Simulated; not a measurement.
A set of 12 reactions (group exchange), with CCSD(T)/CBS values in kJ/mol:

| reaction | ΔE |
| --- | --- |
| `CO[SiH](O)C=O` + `[SnH4]` → `O=C[SiH](O)[SnH3]` + CH₃OH | 100.9 |
| `CC(=S)[SeH]` + `CC(=O)O` → `CC(=O)[SeH]` + `CC(O)=S` | 20.8 |
| `C=CCOC=O` + CH₄ → `CC=O` + `C=CCO` | 59.3 |
| `C[O][GaH][SeH]` + `BF` → `FB[SeH]` + `C[O][GaH2]` | 36.4 |
| `N[SiH](Cl)CCl` + `N[SiH3]` → `N[SiH2]C[SiH](N)Cl` + HCl | -98.7 |
| `[CH3][Ga]([F])[SH]` + SiH₄ → `[CH3][Ga]([SiH3])[SH]` + H–F | 71.3 |
| `BC[SiH2]F` + `OBC(F)Cl` → `BC[SiH2]BO` + `FC(F)Cl` | 219.4 |
| `C=NBI` + `BBC` → `BBCBI` + `C=N` | 77.1 |
| `C[Se][AlH2]` + `C=C=N` → `CC=C=N` + `[AlH2][SeH]` | -12.0 |
| `[NH2][Ga]([NH2])[OH]` + CH₃NH₂ → `N[CH2][Ga]([NH2])[OH]` + NH₃ | 53.3 |
| `BB[SiH2]O` + `NC[SiH3]` → `NC([SiH3])[SiH2]O` + `BB` | 10.6 |
| `FC1([SiH3])O[SiH2]1` + `BN=C` → `C=NB[SiH3]` + `FC1O[SiH2]1` | -5.0 |

Calculated with an electronic-structure code (gas phase, PBE0-D4/def2-TZVP geometries, no zero-point term in ΔE). CCSD(T)/CBS is the MP2 limit (def2-TZVPP, def2-QZVPP) plus CCSD(T) − MP2 in def2-TZVPP, frozen cores. This one scheme is used for every species. Functionals use def2-TZVPP. B3LYP here is the variant with VWN-RPA as its local correlation; programs differ in this. def2 core potentials past Kr. For Ga, I, Se, Sn outer-core shells are correlated without core-valence functions, which leaves a few kJ/mol of doubt a bond. Scalar relativity is left out up to krypton. Each species was taken in one conformer, which may not be the lowest. Close contacts that the SMILES don't draw, and that count in the energies: H···B 1.34 Å in `BB[SiH2]O`.

(1) Give the mean, mean absolute and largest difference (level minus CCSD(T)/CBS, kJ/mol) for: r2SCAN-D4, PBE0-D4, B3LYP-D4, ωB97X-V, PBE, PBE0, B3LYP, SCS-MP2/def2-TZVPP, CCSD/def2-TZVPP, CCSD(T)/def2-TZVPP, HF/def2-QZVPP, SCS-MP2/def2-QZVPP, HF/CBS(def2), CCSD/CBS(def2). (Best estimate.)

The largest T1 diagnostic in the set is 0.017, for `C=NB[SiH3]` (customary mark 0.02).

CCSD(T)/CBS is a level of theory with its own doubt, and the functionals carry their triple-zeta basis error, so these figures describe this set and don't rank the functionals.

Results:

(1) The calculation gave: 
```json
{"level": "r2SCAN-D4", "mean": "0.1", "mean absolute": "7.6", "largest": "16.2"}
{"level": "PBE0-D4", "mean": "-3.6", "mean absolute": "8.2", "largest": "-25.0"}
{"level": "B3LYP-D4", "mean": "0.1", "mean absolute": "6.5", "largest": "19.0"}
{"level": "ωB97X-V", "mean": "0.0", "mean absolute": "6.2", "largest": "-14.2"}
{"level": "PBE", "mean": "-3.2", "mean absolute": "13.7", "largest": "-33.6"}
{"level": "PBE0", "mean": "-2.3", "mean absolute": "8.7", "largest": "-24.1"}
{"level": "B3LYP", "mean": "2.2", "mean absolute": "8.1", "largest": "23.1"}
{"level": "SCS-MP2/def2-TZVPP", "mean": "3.5", "mean absolute": "5.8", "largest": "15.8"}
{"level": "CCSD/def2-TZVPP", "mean": "0.1", "mean absolute": "4.0", "largest": "-16.7"}
{"level": "CCSD(T)/def2-TZVPP", "mean": "0.0", "mean absolute": "3.0", "largest": "8.4"}
{"level": "HF/def2-QZVPP", "mean": "4.9", "mean absolute": "19.2", "largest": "-79.5"}
{"level": "SCS-MP2/def2-QZVPP", "mean": "3.7", "mean absolute": "5.6", "largest": "14.1"}
{"level": "HF/CBS(def2)", "mean": "4.9", "mean absolute": "19.2", "largest": "-79.4"}
{"level": "CCSD/CBS(def2)", "mean": "0.1", "mean absolute": "2.9", "largest": "-12.1"}
```

Wall-clock times of runs on species here (2 to 15 atoms): PBE0-D4/def2-TZVPP single point (48 runs), 0.15 to 7 s each on 2 to 4 threads, plus one NVIDIA H100 GPU for one of the runs; r2SCAN-D4/def2-TZVPP single point (48 runs), 0.5 to 8 s each on 2 to 4 threads, plus one NVIDIA H100 GPU for one of the runs; wB97X-V/def2-TZVPP single point (48 runs), 0.4 to 14 s each on 2 to 4 threads, plus one NVIDIA H100 GPU for one of the runs; MP2/def2-QZVPP single point (35 runs), 3.2 to 43 s each on 2 to 4 threads, plus one NVIDIA H100 GPU for one of the runs; PBE0-D4/def2-TZVP relaxation (48 runs), 0.65 s to 1.8 min each on 2 to 4 threads, plus one NVIDIA H100 GPU for one of the runs; PBE0-D4/def2-TZVP vibrational analysis (40 runs), 1.2 s to 3.7 min each on 2 to 4 threads. They ran on various AMD EPYC, Arm Neoverse and Intel Xeon processors (where recorded). Some hosts and some GPUs were shared with other jobs. The program was a development build.
